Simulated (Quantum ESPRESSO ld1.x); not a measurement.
All-electron atom: U in [Rn] 5f4 6d1 7s1 (not the ground configuration). Method: scalar-relativistic Kohn-Sham, LDA (Slater exchange, Perdew-Wang correlation), spin-polarised, spherical densities, point nucleus; open shells are filled with parallel spins first; computed with ld1.x of Quantum ESPRESSO 7.5.

X-ray form factor f0, the Fourier transform of the density (f0(0) = 92):

sin(theta)/lambda (1/angstrom)  f0 (electrons)
0.05                                    90.323
0.1                                     86.441
0.15                                    81.867
0.2                                     77.223
0.25                                    72.754
0.3                                     68.600
0.4                                     61.383
0.5                                     55.376
0.6                                     50.218
0.8                                     41.796
1                                       35.385
1.25                                    29.198
1.5                                     24.280
2                                       17.607

Cost: the run behind this took 1.4 s of wall time on one thread (processor not recorded).
